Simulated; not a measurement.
`CB1CN1` and `B1CN1` differ in one atom or group.

PBE0-D4/def2-TZVP geometries, multiplicity 1.

```tsv
property	`CB1CN1`
HOMO–LUMO gap (PBE/def2-TZVPP) / eV	6.00
HOMO–LUMO gap (B3LYP/def2-TZVPP) / eV	7.89
HOMO energy (PBE/def2-TZVPP) / eV	-6.08
LUMO energy (B3LYP/def2-TZVPP) / eV	0.71
LUMO energy (PBE0/def2-TZVPP) / eV	0.95
HOMO–LUMO gap (PBE0/def2-TZVPP) / eV	8.35
```

Q: What does the change do to each property? (Estimate.)

A: The calculation gave: 
| property | `B1CN1` | shift |
| --- | --- | --- |
| HOMO–LUMO gap (PBE/def2-TZVPP) / eV | 5.65 | -0.35 |
| HOMO–LUMO gap (B3LYP/def2-TZVPP) / eV | 7.46 | -0.43 |
| HOMO energy (PBE/def2-TZVPP) / eV | -6.41 | -0.33 |
| LUMO energy (B3LYP/def2-TZVPP) / eV | -0.02 | -0.73 |
| LUMO energy (PBE0/def2-TZVPP) / eV | 0.23 | -0.72 |
| HOMO–LUMO gap (PBE0/def2-TZVPP) / eV | 7.94 | -0.41 |

With PBE0 the HOMO falls by 0.32 eV and the LUMO falls by 0.72 eV, so the gap narrows by about 0.40 eV. PBE moves the HOMO by -0.33 eV and ωB97M-V by -0.32 eV. The zero-point energy changes by -74.5 kJ/mol with -9 modes.

B3LYP here is the variant with VWN-RPA as its local correlation; programs differ in this.

Positive LUMOs are unbound, so they and the gaps depend on the basis.

Wall-clock times of runs on species here (7 to 10 atoms): PBE0-D4/def2-TZVPP single point (2 runs), 1.1 to 2.8 s each; PBE0-D4/def2-TZVP vibrational analysis (2 runs), 29 s to 2 min each. They ran on 2 threads of Arm Neoverse V1 or Intel Xeon Platinum 8581C. The hosts were shared, and the program was a development build.
